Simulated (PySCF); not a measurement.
Method: PBE-D3(BJ)/def2-TZVP // PBE0-D3(BJ)/def2-TZVP run with PySCF. Gas-phase values, no solvent. One relaxed conformer stands for a flexible species; it need not be the lowest. Excitations are Tamm–Dancoff values on a coarser integration grid. The basis has no diffuse functions, so Rydberg states are missing or too high.

Reference species (SMILES): `O=S(=O)(O)[OH2+]` (not the most basic site) (charge +1, multiplicity 1).

```
Item                      Result
----------------------  --------
LUMO                    -8.24 eV
S1 excitation (TDA)      6.35 eV
S1 oscillator strength     0.001
HOMO–LUMO gap            6.21 eV
```

Changed species: `[OH+]=S(O)(=O)O` (O–S–O–H torsion -40°, O–S–O–H torsion -40°) (proton added at O1; the reference has proton added at O4).

Q: What does the change do to the LUMO, S1 excitation (TDA), S1 oscillator strength and HOMO–LUMO gap?

A: the LUMO increases by 1.62 eV, to -6.62 eV; the S1 excitation (TDA) goes up by 1.85 eV, to 8.20 eV; the S1 oscillator strength stays essentially unchanged; the HOMO–LUMO gap increases by 1.85 eV, to 8.06 eV.
